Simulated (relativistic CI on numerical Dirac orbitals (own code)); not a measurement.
Inner-shell lines of Nb²⁰⁺

These numbers are calculated, not measured: Dirac-Coulomb-Breit CI, KLI orbitals optimised for each configuration, model QED (radiative potential, 1s self-energy scaled to tabulated hydrogen-like ionisation energies), valence Slater integrals scaled by 0.9 (own radial code, finite nucleus).

CI space (outside the closed core 1s2 2p6 3s2 3p6): 2s2.3d3, 2s.3d3.4p. Levels of other configurations are missing.

The table holds the strongest lines. The upper levels have an inner-shell vacancy. Auger decay, open to those above the ionisation limit, is not computed, and radiative decays to configurations outside the model are missing too. Absolute energies can be off by a few tenths of a per cent, so close lines can change order. LS names give the leading component, which can be well under half, for lower levels too. Brackets number the levels in order of energy.

```tsv
E (eV)	Upper	Lower	A (s⁻¹)	gA (s⁻¹)
2960.98	2s.3d3.4p 6G°_11/2 [29]	2s2.3d3 4F_9/2 [4]	2.94e+12	3.53e+13
2964.21	2s.3d3.4p 4H°_13/2 [75]	2s2.3d3 2H_11/2 [12]	2.52e+12	3.53e+13
2964.69	2s.3d3.4p 4G°_11/2 [59]	2s2.3d3 2H_9/2 [8]	2.83e+12	3.39e+13
2965.10	2s.3d3.4p 4F°_9/2 [65]	2s2.3d3 2H_9/2 [8]	3.55e+12	3.55e+13
2967.76	2s.3d3.4p 4G°_7/2 [42]	2s2.3d3 4F_5/2 [2]	4.77e+12	3.82e+13
2967.79	2s.3d3.4p 4G°_9/2 [49]	2s2.3d3 4F_7/2 [3]	4.89e+12	4.89e+13
2967.92	2s.3d3.4p 6F°_11/2 [53]	2s2.3d3 4F_9/2 [4]	4.28e+12	5.13e+13
2968.33	2s.3d3.4p 4D°_5/2 [50]	2s2.3d3 4F_7/2 [3]	5.30e+12	3.18e+13
2968.53	2s.3d3.4p 4D°_7/2 [55]	2s2.3d3 4F_9/2 [4]	3.75e+12	3.00e+13
2968.56	2s.3d3.4p 4D°_7/2 [87]	2s2.3d3 4P_5/2 [9]	5.68e+12	4.54e+13
2968.56	2s.3d3.4p 4G°_5/2 [37]	2s2.3d3 4F_3/2 [1]	5.98e+12	3.59e+13
2968.67	2s.3d3.4p 4F°_9/2 [57]	2s2.3d3 4F_9/2 [4]	7.85e+12	7.85e+13
2970.56	2s.3d3.4p 2G°_7/2 [93]	2s2.3d3 2G_7/2 [7]	5.13e+12	4.10e+13
2970.79	2s.3d3.4p 2H°_11/2 [98]	2s2.3d3 2H_9/2 [8]	5.92e+12	7.11e+13
2970.80	2s.3d3.4p 2H°_11/2 [130]	2s2.3d3 2H_11/2 [12]	6.76e+12	8.11e+13
2971.04	2s.3d3.4p 2D°_3/2 [216]	2s2.3d3 2D_3/2 [19]	7.27e+12	2.91e+13
2971.09	2s.3d3.4p 2H°_9/2 [99]	2s2.3d3 2G_7/2 [7]	3.60e+12	3.60e+13
2971.10	2s.3d3.4p 2H°_11/2 [145]	2s2.3d3 2G_9/2 [13]	4.04e+12	4.84e+13
2971.56	2s.3d3.4p 2D°_5/2 [152]	2s2.3d3 2D_5/2 [14]	4.58e+12	2.75e+13
2971.66	2s.3d3.4p 2G°_7/2 [109]	2s2.3d3 2H_9/2 [8]	4.38e+12	3.51e+13
2971.74	2s.3d3.4p 2H°_9/2 [111]	2s2.3d3 2H_9/2 [8]	6.94e+12	6.94e+13
2972.07	2s.3d3.4p 2F°_7/2 [155]	2s2.3d3 2G_9/2 [13]	4.41e+12	3.53e+13
2972.09	2s.3d3.4p 2I°_13/2 [140]	2s2.3d3 2H_11/2 [12]	5.74e+12	8.04e+13
2972.30	2s.3d3.4p 2F°_7/2 [183]	2s2.3d3 2F_7/2 [16]	6.16e+12	4.93e+13
2972.42	2s.3d3.4p 2G°_7/2 [186]	2s2.3d3 2F_5/2 [17]	7.73e+12	6.18e+13
2972.44	2s.3d3.4p 2D°_5/2 [184]	2s2.3d3 2F_7/2 [16]	7.57e+12	4.54e+13
2972.52	2s.3d3.4p 2G°_9/2 [185]	2s2.3d3 2F_7/2 [16]	4.91e+12	4.91e+13
2973.17	2s.3d3.4p 2F°_7/2 [223]	2s2.3d3 2D_5/2 [18]	7.60e+12	6.08e+13
2973.25	2s.3d3.4p 2I°_11/2 [123]	2s2.3d3 2H_9/2 [8]	2.24e+12	2.69e+13
2973.61	2s.3d3.4p 2F°_5/2 [225]	2s2.3d3 2D_3/2 [19]	8.71e+12	5.22e+13
2975.94	2s.3d3.4p 2H°_11/2 [178]	2s2.3d3 2G_9/2 [13]	2.76e+12	3.31e+13
2977.64	2s.3d3.4p 2G°_9/2 [191]	2s2.3d3 2G_9/2 [13]	2.69e+12	2.69e+13
2978.17	2s.3d3.4p 2G°_9/2 [211]	2s2.3d3 2F_7/2 [16]	2.71e+12	2.71e+13
2978.44	2s.3d3.4p 2I°_13/2 [189]	2s2.3d3 2H_11/2 [12]	3.73e+12	5.22e+13
2980.65	2s.3d3.4p 4G°_11/2 [149]	2s2.3d3 4F_9/2 [4]	3.45e+12	4.14e+13
```

The run behind this took 0.33 s on one thread (processor not recorded).
